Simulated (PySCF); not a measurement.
Finite-field polarisability of W⁺ (tungsten, charge +1)

[Xe] 4f14 5d4 6s1, high-spin 6D determinant. All numbers are calculated (PySCF 2.14, a scalar-relativistic core potential, in def2-TZVPPD with the def2 core potential (60 electrons)). Frozen: 5s2 5p6. Energy changes in a uniform field (μhartree):

```csv
axis,F (au),HF,MP2,CCSD,CCSD(T)
x,0.0022,-101.186,-93.731,-94.320,-94.149
x,0.0044,-403.773,-374.387,-376.917,-376.228
z,0.0021,-95.684,-89.813,-90.368,-90.290
z,0.0042,-382.675,-359.230,-361.441,-361.130
```

By symmetry the remaining axis equals x.

(1) Derive α along x at CCSD(T) from the two fields.

(2) And the mean polarisability at each level?

Spin-orbit coupling, absent here, splits the open shell strongly.

## Answers

(1) With ΔE = −αF²/2 − γF⁴/24, α = −(16 ΔE(F) − ΔE(2F))/(6F²) = 38.92 bohr³.

(2) The components xx, yy, zz at CCSD(T) are 38.92, 38.92, 40.95, the third axis being equal by symmetry to one of the two computed. Means: HF 42.36, MP2 39.41, CCSD 39.65, CCSD(T) 39.59 bohr³.
